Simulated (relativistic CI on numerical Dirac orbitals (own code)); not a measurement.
## Energy levels of Sg33+

Method of calculation: Dirac-Coulomb-Breit CI, orbitals from a KLI potential per configuration, model QED (radiative potential, 1s self-energy scaled to tabulated hydrogen-like ionisation energies), unscaled Slater integrals (own radial code, finite nucleus).

CI space (outside the closed core [Kr] 4d10 4f14): 5s2 5p6 5d5, 5s2 5p6 5d4 5f, 5s2 5p5 5d6, 5s2 5p6 5d4 5g, 5s2 5p6 5d4 6s, 5s2 5p5 5d5 5f, 5s 5p6 5d6, 5s2 5p6 5d3 5f 6s, 5s2 5p6 5d4 6p, 5s2 5p5 5d5 5g, 5s 5p6 5d5 5f, 5s2 5p6 5d3 6s 6p, 5s2 5p6 5d4 6d, 5s2 5p6 5d4 7s, 5s2 5p6 5d3 6s2, 5s2 5p6 5d2 5f 6s2, 5s2 5p6 5d2 5g 6s2, 5s2 5p5 5d3 5f 6s2, 5p6 5d7, 5p5 5d8, 5p5 5d7 5f. Double excitations out of closed p, d and f shells are left out; levels of such configurations are missing from the list, as are those of other unlisted configurations, and high levels can miss mixing partners. These lack a partner that the ground configuration has and come out too high: 5s2 5p5 5d5 5g.

The lowest level is 5s2 5p6 5d5 2D_5/2, with 26 % of that term; Hund's rules for 5s2 5p6 5d5 give 6S with J = 5/2, of which the calculation keeps J, while another term leads.

```tsv
No.	Configuration	Term	J	E (cm⁻¹)	%	Next component (%)	jj configuration (%)
1	5s2 5p6 5d5	2D	5/2	0	26	24 4P	5d5/2 (97)
2	5s2 5p6 5d5	6S	5/2	185380	33	22 2F	5d3/2^3 5d5/2^2 (96)
3	5s2 5p6 5d5	4G	7/2	214410	31	24 2F	5d3/2^3 5d5/2^2 (99)
4	5s2 5p6 5d5	2H	11/2	219487	45	30 4G	5d3/2^3 5d5/2^2 (99)
5	5s2 5p6 5d5	4D	3/2	219656	39	26 4P	5d3/2^3 5d5/2^2 (98)
6	5s2 5p6 5d5	2G	9/2	231722	34	24 4G	5d3/2^3 5d5/2^2 (98)
7	5s2 5p6 5d5	2D	5/2	241929	36	24 4D	5d3/2^3 5d5/2^2 (97)
8	5s2 5p6 5d5	2F	7/2	251572	40	36 2G	5d3/2^3 5d5/2^2 (98)
9	5s2 5p6 5d5	4P	1/2	251747	36	34 2S	5d3/2^3 5d5/2^2 (95)
10	5s2 5p6 5d5	2D	3/2	300273	63	19 4F	5d3/2^3 5d5/2^2 (95)
11	5s2 5p6 5d5	6S	5/2	398467	37	26 2D	5d3/2^2 5d5/2^3 (95)
12	5s2 5p6 5d5	4D	7/2	420006	52	42 4G	5d3/2^2 5d5/2^3 (99)
13	5s2 5p6 5d5	4G	11/2	422513	50	49 2I	5d3/2^2 5d5/2^3 (99)
14	5s2 5p6 5d5	4G	9/2	427138	63	34 2G	5d3/2^2 5d5/2^3 (98)
15	5s2 5p6 5d5	2I	13/2	437129	99	1 5s2 5p5 5d5 5f 2I	5d3/2^2 5d5/2^3 (99)
16	5s2 5p6 5d5	4D	1/2	437638	78	18 2S	5d3/2^2 5d5/2^3 (98)
17	5s2 5p6 5d5	2F	5/2	445333	42	32 4D	5d3/2^2 5d5/2^3 (98)
18	5s2 5p6 5d5	4P	3/2	446545	53	35 4F	5d3/2^2 5d5/2^3 (98)
19	5s2 5p6 5d5	2H	9/2	462458	51	48 4F	5d3/2^2 5d5/2^3 (99)
20	5s2 5p6 5d5	2G	7/2	465284	60	35 2F	5d3/2^2 5d5/2^3 (99)
21	5s2 5p6 5d5	2D	3/2	470567	82	16 4D	5d3/2^2 5d5/2^3 (94)
22	5s2 5p6 5d5	4F	5/2	471834	65	26 2D	5d3/2^2 5d5/2^3 (98)
23	5s2 5p6 5d5	4P	1/2	488585	48	42 2P	5d3/2^2 5d5/2^3 (92)
24	5s2 5p6 5d5	2G	7/2	490190	48	32 2F	5d3/2^2 5d5/2^3 (97)
25	5s2 5p6 5d5	2G	9/2	509410	80	11 2H	5d3/2^2 5d5/2^3 (98)
26	5s2 5p6 5d5	2P	3/2	544376	74	23 2D	5d3/2^2 5d5/2^3 (98)
27	5s2 5p6 5d5	2D	5/2	557712	80	9 4D	5d3/2^2 5d5/2^3 (96)
28	5s2 5p6 5d5	4P	5/2	641878	34	26 2F	5d3/2 5d5/2^4 (97)
29	5s2 5p6 5d5	2F	7/2	664936	28	27 4F	5d3/2 5d5/2^4 (99)
30	5s2 5p6 5d5	2H	11/2	670383	54	26 2I	5d3/2 5d5/2^4 (99)
31	5s2 5p6 5d5	4D	3/2	672708	32	29 2D	5d3/2 5d5/2^4 (98)
32	5s2 5p6 5d5	2G	9/2	685671	50	20 4F	5d3/2 5d5/2^4 (98)
33	5s2 5p6 5d5	2D	5/2	698091	57	23 2F	5d3/2 5d5/2^4 (96)
34	5s2 5p6 5d5	2G	7/2	704901	49	36 2F	5d3/2 5d5/2^4 (98)
35	5s2 5p6 5d5	2P	1/2	720875	44	38 2S	5d3/2 5d5/2^4 (95)
36	5s2 5p6 5d5	2D	3/2	766870	74	15 2P	5d3/2 5d5/2^4 (97)
37	5s2 5p6 5d5	2D	5/2	907440	37	23 2F	5d5/2^5 (97)
38	5s2 5p5 5d6	4G°	11/2	1381991	42	33 6F°	5p3/2^3 5d5/2^2 (95)
39	5s2 5p5 5d6	2D°	5/2	1401187	30	25 4P°	5p3/2^3 5d5/2^2 (96)
40	5s2 5p5 5d6	4D°	7/2	1402334	35	21 2F°	5p3/2^3 5d5/2^2 (88)
41	5s2 5p5 5d6	4F°	9/2	1412972	40	22 2G°	5p3/2^3 5d5/2^2 (95)
42	5s2 5p5 5d6	2P°	1/2	1437261	41	21 4D°	5p3/2^3 5d5/2^2 (95)
43	5s2 5p6 5d4 5f	4G°	5/2	1437561	20	17 2F°	5d3/2^4 5f5/2 (72)
44	5s2 5p5 5d6	4D°	7/2	1468579	32	23 2F°	5p3/2^3 5d5/2^2 (88)
45	5s2 5p5 5d6	2P°	3/2	1486097	31	19 4P°	5p3/2^3 5d5/2^2 (86)
```

Energies count from the lowest computed level; ° marks odd parity. Filled j subshells are mostly left out of the jj labels.

The mean weight of the leading LS term, summed over parents, in these 45 levels is 48 %, and that of the leading jj configuration (from the same eigenvectors) 96 %, so jj coupling describes them better and the LS labels are nominal.

At this charge energies of transitions that change n are usually good to better than 1 %, and those within a shell (Δn = 0) to a few per cent. Terms inside the open d or f shell come out 10 to 20 % too wide with unscaled integrals.

LS names give the leading component of a level, which can be under half, so a name can repeat, a term be missing and a line seem to break the LS rules.

Cost: the calculation behind this took 17 s of wall time on one thread of Arm Neoverse V1. The host was shared with other jobs, which can slow a run.
